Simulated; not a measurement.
CH7BSSi (`B[SiH](C)S`). Total charge 0; spin multiplicity 1.

Z-matrix (Å, degrees):
```
Si
C 1 1.874
S 1 2.149 2 111.2
B 1 2.008 2 114.1 3 121.8
H 1 1.497 2 108.3 3 -120.6
H 2 1.093 1 110.1 3 179.6
H 2 1.092 1 110.9 3 -60.2
H 2 1.092 1 110.8 3 60.0
H 3 1.344 1 95.7 2 -53.9
H 4 1.195 1 122.8 2 -139.9
H 4 1.197 1 119.8 2 42.2
```

Problem. Give the diagnostics of a CCSD(T)/def2-TZVPP run (frozen core, the Gaussian-basis code of the program). (An estimate is asked.)

Solution. The calculation gave: T1 = 0.0108, largest single amplitude 0.019, largest double 0.027, (T) share of the correlation energy 3.8 %, 9 CCSD cycles. The RHF solution is stable towards an unrestricted one. T1 lies under the customary mark of 0.02 for closed shells.
